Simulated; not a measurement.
Relaxation of [InHCl3]− (start shape: trigonal monopyramidal, Cl at the apex). Method: PBE0-D3(BJ)/def2-TZVPD with def2 ECPs, restricted.

Input:
```yaml
crystal:
  periodic: [false, false, false]
  atoms:
    - { symbol: In, position_ang: [-0.0736, -0.1274, -0.5055] }
    - { symbol: Cl, position_ang: [-0.0736, -0.1274, 2.0222] }
    - { symbol: Cl, position_ang: [2.4542, -0.1274, -0.5055] }
    - { symbol: Cl, position_ang: [-1.3374, 2.0617, -0.5055] }
    - { symbol: H, position_ang: [-0.9697, -1.6795, -0.5055] }
basis:
  gaussian: { orbitals: def2-TZVPD }
hamiltonian:
  xc: pbe0
  dispersion: d3bj
total_charge: -1
magnetization:
  spin_polarized: false
relax:
  f_tol: 0.004
  max_steps: 150
  escape_saddle: false
```

Output:

```
[...]
integrals: 0.18 GiB planned
1488 factors; their error is unknown
mean field: 1.44 GiB planned
mean field evaluation 1: about -42752.0055 eV, gradient 2.0e1 eV
mean field evaluation 2: about -42751.4255 eV, gradient 2.7e1 eV
mean field evaluation 4: about -42753.0279 eV, gradient 7.2e-1 eV
mean field evaluation 8: about -42753.1545 eV, gradient 1.8e-1 eV
mean field evaluation 16: about -42753.1545 eV, gradient 3.1e-5 eV
mean field -42753.15451024 eV, -1571.1494491225 hartree, gradient 3.1e-5 eV, S^2 0.000000; 0 other end points of the search recorded, 0 dependent functions left out
the calculation of the forces begins
reference -42753.15455979 eV, -1571.1494509432 hartree; 37, 37 occupied and 166, 166 virtual orbitals, 1488 factors
relax step   1: F+E_penalty+E_count = -42753.29726079 eV  Δ(F+E_penalty+E_count) = +0.000e0 eV  max|allowed force component| = 2.262e0 eV/Å  Δτ_max = 0.0000 Å  (27 SCF iters, accepted)
these checks for a lower state are left out or cut short: starts, cluster_reference, orbital_swaps, neighbouring_geometries, increment
integrals: 0.18 GiB planned
1488 factors; their error is unknown
mean field: 1.45 GiB planned
mean field -42753.77673499 eV, -1571.1723154601 hartree, gradient 1.2e-5 eV, S^2 0.000000; 0 other end points of the search recorded, 0 dependent functions left out
the calculation of the forces begins
reference -42753.77678537 eV, -1571.1723173115 hartree; 37, 37 occupied and 166, 166 virtual orbitals, 1488 factors
relax step   2: F+E_penalty+E_count = -42753.92074973 eV  Δ(F+E_penalty+E_count) = -6.235e-1 eV  max|allowed force component| = 7.741e-1 eV/Å  Δτ_max = 0.1945 Å  (35 SCF iters, accepted)
these checks for a lower state are left out or cut short: starts, cluster_reference, orbital_swaps, neighbouring_geometries, increment
integrals: 0.18 GiB planned
1488 factors; their error is unknown
mean field: 1.45 GiB planned
mean field evaluation 32: about -42754.0546 eV, gradient 9.4e-6 eV
mean field -42754.05461725 eV, -1571.1825274447 hartree, gradient 9.4e-6 eV, S^2 0.000000; 0 other end points of the search recorded, 0 dependent functions left out
the calculation of the forces begins
reference -42754.05466839 eV, -1571.1825293243 hartree; 37, 37 occupied and 166, 166 virtual orbitals, 1488 factors
relax step   3: F+E_penalty+E_count = -42754.19745751 eV  Δ(F+E_penalty+E_count) = -2.767e-1 eV  max|allowed force component| = 3.117e-1 eV/Å  Δτ_max = 0.1927 Å  (34 SCF iters, accepted)
these checks for a lower state are left out or cut short: starts, cluster_reference, orbital_swaps, neighbouring_geometries, increment
integrals: 0.18 GiB planned
1488 factors; their error is unknown
mean field: 1.45 GiB planned
mean field -42754.07663988 eV, -1571.1833367617 hartree, gradient 1.6e-5 eV, S^2 0.000000; 0 other end points of the search recorded, 0 dependent functions left out
the calculation of the forces begins
reference -42754.07669103 eV, -1571.1833386412 hartree; 37, 37 occupied and 166, 166 virtual orbitals, 1488 factors
relax step   4: F+E_penalty+E_count = -42754.21951897 eV  Δ(F+E_penalty+E_count) = -2.206e-2 eV  max|allowed force component| = 8.302e-2 eV/Å  Δτ_max = 0.0726 Å  (29 SCF iters, accepted)
these checks for a lower state are left out or cut short: starts, cluster_reference, orbital_swaps, neighbouring_geometries, increment
integrals: 0.18 GiB planned
1488 factors; their error is unknown
mean field: 1.45 GiB planned
mean field -42754.07710400 eV, -1571.1833538178 hartree, gradient 8.7e-6 eV, S^2 0.000000; 0 other end points of the search recorded, 0 dependent functions left out
the calculation of the forces begins
reference -42754.07715513 eV, -1571.1833556968 hartree; 37, 37 occupied and 166, 166 virtual orbitals, 1488 factors
relax step   5: F+E_penalty+E_count = -42754.22018821 eV  Δ(F+E_penalty+E_count) = -6.692e-4 eV  max|allowed force component| = 2.038e-2 eV/Å  Δτ_max = 0.0065 Å  (30 SCF iters, accepted)
these checks for a lower state are left out or cut short: starts, cluster_reference, orbital_swaps, neighbouring_geometries, increment
integrals: 0.18 GiB planned
1488 factors; their error is unknown
mean field: 1.45 GiB planned
mean field -42754.07700387 eV, -1571.1833501378 hartree, gradient 8.7e-6 eV, S^2 0.000000; 0 other end points of the search recorded, 0 dependent functions left out
the calculation of the forces begins
reference -42754.07705498 eV, -1571.1833520161 hartree; 37, 37 occupied and 166, 166 virtual orbitals, 1488 factors
relax step   6: F+E_penalty+E_count = -42754.22027010 eV  Δ(F+E_penalty+E_count) = -8.189e-5 eV  max|allowed force component| = 2.282e-3 eV/Å  Δτ_max = 0.0038 Å  (31 SCF iters, accepted)
integrals: 0.18 GiB planned
1488 factors; their error is unknown
mean field: 1.45 GiB planned
mean field evaluation 64: about -42754.0770 eV, gradient 3.3e-2 eV
mean field -42754.07700387 eV, -1571.1833501378 hartree, gradient 9.3e-6 eV, S^2 0.000000; 1 other end points of the search recorded, 0 dependent functions left out
the calculation of the forces begins
reference -42754.07705498 eV, -1571.1833520161 hartree; 37, 37 occupied and 166, 166 virtual orbitals, 1488 factors
Total energy: -42754.22032121 eV, -1571.1886169531 hartree
Atom 0 at    -0.095787    -0.165870    -0.080365 Å, force    -0.000781    -0.001352    -0.000605 eV/Å
Atom 1 at    -0.101073    -0.175002     2.327278 Å, force    -0.000065    -0.000113    -0.001061 eV/Å
Atom 2 at     2.212682    -0.019870    -0.748646 Å, force    -0.001041     0.000056     0.000208 eV/Å
Atom 3 at    -1.123537     1.906338    -0.748665 Å, force     0.000569    -0.000873     0.000208 eV/Å
Atom 4 at    -0.892385    -1.545596    -0.749402 Å, force     0.001318     0.002282     0.001249 eV/Å
Dipole moment:    -0.183774    -0.318301    -0.154277 e Å
```

Vibrations at the relaxed geometry, end of the output:

```
integrals: 0.18 GiB planned
1488 factors; their error is unknown
mean field: 1.45 GiB planned
mean field -42754.07700287 eV, -1571.1833501013 hartree, gradient 2.5e-6 eV, S^2 0.000000; 0 other end points of the search recorded, 0 dependent functions left out
the calculation of the forces begins
reference -42754.07705402 eV, -1571.1833519808 hartree; 37, 37 occupied and 166, 166 virtual orbitals, 1488 factors
Total energy: -42754.22032838 eV, -1571.1886172164 hartree
Atom 0 at    -0.095787    -0.165870    -0.080365 Å, force    -0.000858    -0.001487    -0.000908 eV/Å
Atom 1 at    -0.101073    -0.175002     2.327278 Å, force    -0.000024    -0.000042    -0.000879 eV/Å
Atom 2 at     2.212682    -0.019869    -0.748646 Å, force    -0.001017     0.000085     0.000268 eV/Å
Atom 3 at    -1.123538     1.906338    -0.748665 Å, force     0.000582    -0.000838     0.000268 eV/Å
Atom 4 at    -0.892385    -1.545596    -0.749402 Å, force     0.001318     0.002282     0.001251 eV/Å
Dipole moment:    -0.183774    -0.318300    -0.154276 e Å
Vibrations: 91.01 91.11 113.60 298.91 298.92 307.15 488.29 488.32 1785.59 cm⁻¹, zero-point energy 0.245669 eV
```

Outcome: the intended bonds are there, in a shape that is tetrahedral; minimum. Bonds are judged by distance (1.2 times the sum of covalent radii, 1.32 for bridging hydrogen, 1.5 where pieces are held stiffly; atoms across a flat four-ring of two O, N, S or halogen bridges, and doubly bridged s-block atoms, are not joined).
